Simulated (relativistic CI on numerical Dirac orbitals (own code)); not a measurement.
## Energy levels of Ac XII

These numbers are calculated, not measured: Dirac-Coulomb-Breit CI, separate exchange-only KLI orbitals for each configuration, QED by a radiative potential, unscaled Slater integrals (own radial code, finite nucleus).

Configuration list (outside the closed core [Kr] 4d10 4f14 5s2): 5p6.5d10, 5p6.5d9.6s, 5p6.5d9.5f, 5p6.5d9.6p, 5p6.5d9.5g, 5p5.5d10.5f, 5p6.5d9.6d, 5p6.5d9.7s, 5p6.5d9.7p, 5p6.5d9.6f. Double excitations out of closed p, d and f shells are left out; levels of such configurations are missing from the list, as are those of other unlisted configurations, and high levels can miss mixing partners.

```csv
No.,Configuration,Term,J,E (eV),%,jj configuration (%)
1,5p6.5d10,1S,0,0.000,100,closed (100)
2,5p6.5d9.6s,3D,3,54.187,100,5d5/2^5 6s (100)
3,5p6.5d9.6s,3D,2,55.001,51,5d5/2^5 6s (99)
4,5p6.5d9.6s,3D,1,60.651,100,5d3/2^3 5d5/2^6 6s (100)
5,5p6.5d9.6s,1D,2,61.284,51,5d3/2^3 5d5/2^6 6s (99)
6,5p6.5d9.6p,3P°,2,73.931,59,5d5/2^5 6p1/2 (98)
7,5p6.5d9.6p,3F°,3,74.378,48,5d5/2^5 6p1/2 (99)
8,5p6.5d9.6p,3F°,2,80.437,80,5d3/2^3 5d5/2^6 6p1/2 (98)
9,5p6.5d9.6p,3D°,1,81.339,46,5d3/2^3 5d5/2^6 6p1/2 (95)
10,5p6.5d9.6p,3F°,4,84.848,99,5d5/2^5 6p3/2 (99)
11,5p6.5d9.6p,1D°,2,85.575,54,5d5/2^5 6p3/2 (96)
12,5p6.5d9.6p,1P°,1,85.581,62,5d5/2^5 6p3/2 (87)
13,5p6.5d9.5f,3P°,0,86.008,98,5d5/2^5 5f5/2 (98)
14,5p6.5d9.6p,3D°,3,86.329,72,5d5/2^5 6p3/2 (99)
15,5p6.5d9.5f,3P°,1,87.002,82,5d5/2^5 5f5/2 (74)
16,5p6.5d9.5f,3P°,2,88.339,64,5d5/2^5 5f7/2 (57)
17,5p6.5d9.5f,3H°,6,88.954,100,5d5/2^5 5f7/2 (100)
18,5p6.5d9.5f,3H°,5,89.039,63,5d5/2^5 5f5/2 (98)
19,5p6.5d9.5f,1D°,2,90.078,42,5d5/2^5 5f5/2 (63)
20,5p6.5d9.5f,3F°,3,90.103,53,5d5/2^5 5f5/2 (74)
21,5p6.5d9.6p,3P°,0,90.562,98,5d3/2^3 5d5/2^6 6p3/2 (98)
22,5p6.5d9.5f,3G°,4,90.568,41,5d5/2^5 5f5/2 (85)
23,5p6.5d9.5f,3F°,4,90.997,46,5d5/2^5 5f7/2 (86)
24,5p6.5d9.5f,3G°,5,91.610,76,5d5/2^5 5f7/2 (99)
25,5p6.5d9.6p,3F°,3,91.829,49,5d3/2^3 5d5/2^6 6p3/2 (95)
26,5p6.5d9.6p,3D°,1,91.840,47,5d3/2^3 5d5/2^6 6p3/2 (90)
27,5p6.5d9.5f,1F°,3,92.215,38,5d5/2^5 5f7/2 (69)
28,5p6.5d9.6p,3D°,2,92.594,54,5d3/2^3 5d5/2^6 6p3/2 (97)
29,5p6.5d9.5f,3D°,1,92.931,81,5d3/2^3 5d5/2^6 5f5/2 (40)
30,5p6.5d9.5f,1D°,2,95.158,36,5d3/2^3 5d5/2^6 5f7/2 (72)
31,5p6.5d9.5f,3H°,4,95.270,70,5d3/2^3 5d5/2^6 5f5/2 (93)
32,5p6.5d9.5f,3F°,2,96.387,59,5d3/2^3 5d5/2^6 5f5/2 (80)
33,5p6.5d9.5f,1H°,5,96.545,44,5d3/2^3 5d5/2^6 5f7/2 (97)
34,5p6.5d9.5f,3G°,3,97.411,49,5d3/2^3 5d5/2^6 5f7/2 (69)
35,5p6.5d9.5f,3G°,4,97.984,47,5d3/2^3 5d5/2^6 5f7/2 (97)
36,5p6.5d9.5f,1F°,3,98.425,60,5d3/2^3 5d5/2^6 5f5/2 (69)
37,5p6.5d9.6d,3S,1,112.778,58,5d5/2^5 6d3/2 (89)
38,5p6.5d9.6d,3G,4,113.708,53,5d5/2^5 6d3/2 (99)
39,5p6.5d9.6d,3D,2,114.042,49,5d5/2^5 6d3/2 (97)
40,5p6.5d9.5f,1P°,1,114.404,92,5d3/2^3 5d5/2^6 5f5/2 (49)
41,5p6.5d9.6d,3F,3,114.494,46,5d5/2^5 6d3/2 (98)
42,5p6.5d9.6d,1P,1,115.138,56,5d5/2^5 6d5/2 (90)
43,5p6.5d9.6d,3G,5,115.265,100,5d5/2^5 6d5/2 (100)
44,5p6.5d9.6d,3D,3,116.068,55,5d5/2^5 6d5/2 (98)
45,5p6.5d9.6d,1D,2,116.126,50,5d5/2^5 6d5/2 (96)
```

Energies count from the lowest computed level; ° marks odd parity. Filled j subshells are mostly left out of the jj labels.

The mean weight of the leading LS term, summed over parents, in these 45 levels is 64 %, and that of the leading jj configuration (from the same eigenvectors) 89 %, so jj coupling describes them better and the LS labels are nominal.

At this charge transitions that keep the count of f electrons are usually good to a few per cent. Levels and lines within the n = 5 or 6 shells can be off by up to 10 % or somewhat more, and those that change n by about 2 %, since core polarisation is missing. Levels that differ in their count of f electrons can be misplaced by several ten thousand cm⁻¹, since the correlation energy of f electrons is missing or only estimated; rates across such gaps can be off by orders of magnitude.

LS names give the leading component of a level, which can be under half, so a name can repeat, a term be missing and a line seem to break the LS rules.

Time and hardware: the run behind this took 0.97 s of wall time on one thread of Arm Neoverse V2. The host was shared with other jobs.
